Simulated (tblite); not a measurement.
Species: C5H15GeN.
SMILES with atom numbers: `[CH3:1][NH:2][GeH2:3][C:4]([CH3:5])([CH3:6])[CH3:7]` (hydrogens: H8, H9, H10 on C1; H11 on N2; H12, H13 on Ge3; H14, H15, H16 on C5; H17, H18, H19 on C6; H20, H21, H22 on C7)

Cartesian coordinates in Å at the GFN2-xTB level; atoms count from 1:
```
atom  x, y, z in Å
C1     3.2889    0.9911   -0.2196
N2     1.8542    0.8894   -0.4182
Ge3    0.8701   -0.3835    0.4436
C4    -1.0891   -0.0733    0.0919
C5    -1.8915   -1.1574    0.8029
C6    -1.4765    1.2960    0.6358
C7    -1.3733   -0.1320   -1.4048
H8     3.4977    0.8600    0.8412
H9     3.8622    0.2394   -0.7740
H10    3.6343    1.9820   -0.5219
H11    1.6255    1.0238   -1.3940
H12    1.2458   -0.1893    1.8944
H13    1.2809   -1.8185    0.1005
H14   -1.6282   -2.1419    0.4193
H15   -2.9600   -1.0046    0.6515
H16   -1.6914   -1.1432    1.8733
H17   -2.5334    1.4966    0.4591
H18   -0.8910    2.0761    0.1526
H19   -1.2928    1.3455    1.7081
H20   -2.4397   -0.0097   -1.5959
H21   -0.8423    0.6618   -1.9284
H22   -1.0611   -1.0909   -1.8182
```

Computed values, GFN2-xTB/tblite, gas phase, harmonic and unscaled. Errors from tens to a few hundred cm⁻¹ against measured bands are possible. Modes of hydrogen on germanium can be 10 to 20 % off. One conformer, not necessarily the lowest.

Harmonic wavenumbers (cm⁻¹): 30.7, 63.7, 90.3, 169.9, 197.9, 208.3, 221.5, 248.5, 255.3, 267.1, 298.3, 362.9, 386.0, 450.5, 495.4, 532.3, 594.9, 625.2, 706.7, 836.9, 861.5, 962.3, 970.6, 971.3, 1030.8, 1031.7, 1050.5, 1095.9, 1115.3, 1202.5, 1230.5, 1233.5, 1328.8, 1403.7, 1405.6, 1420.6, 1425.3, 1488.3, 1489.4, 1489.8, 1491.3, 1501.3, 1503.5, 1506.1, 1508.2, 1767.6, 1934.5, 2897.2, 2966.9, 2990.8, 2993.6, 2998.2, 3000.3, 3005.8, 3006.3, 3008.5, 3011.5, 3014.4, 3018.7, 3398.2.

A = 3173, B = 1083, C = 997.9 MHz; mass 163.042 u (most abundant isotopes); point group C1, symmetry number 1.

Task: Zero-point energy?

Result: Half the sum of the wavenumbers: 40887 cm⁻¹ = 116.90 kcal/mol.

Task: Give the ideal-gas entropy at 298.15 K and 1 bar in the rigid-rotor, harmonic-oscillator model (classical rotation).

Result: Translation 41.20, rotation 28.93, vibration 35.51: S = 105.6 cal/(mol K).

Task: And Cp and H(298.15 K) − H(0)?

Result: Cp = 43.55 cal/(mol K), of which vibrations give 35.60 (their classical limit is 60 R = 119.2); H(298.15 K) − H(0) = 7.92 kcal/mol without the zero-point energy, 5.55 from vibrations.

Task: Blend soft modes into free rotors: weight 1/[1 + (100 cm⁻¹/ν̃)⁴] for the oscillator and the rest for a rotor with moment μB/(μ + B), μ = h/(8π²ν), B = 10⁻⁴⁴ kg m². What vibrational entropy results?

Result: 32.49 cal/(mol K) in place of 35.51, which changes −T·S at 298.15 K by +0.90 kcal/mol.

Task: What must be added to the electronic energy to get the Gibbs energy at 298.15 K and 1 bar?

Result: ZPE + [H(298.15 K) − H(0)] − T·S = 116.90 + 7.92 − 31.50 = 93.32 kcal/mol.

Hindered rotation and anharmonicity are outside this model. Other conformers, if any are populated, would add a mixing term that is left out. The structure is chiral; the term R ln 2 for an equal mix with its mirror image is left out.

Run time: the GFN2-xTB harmonic vibrations run behind this (22 atoms in its input) took 0.87 s of wall time on one thread of Arm Neoverse V1. The host was shared, so the time is rough.
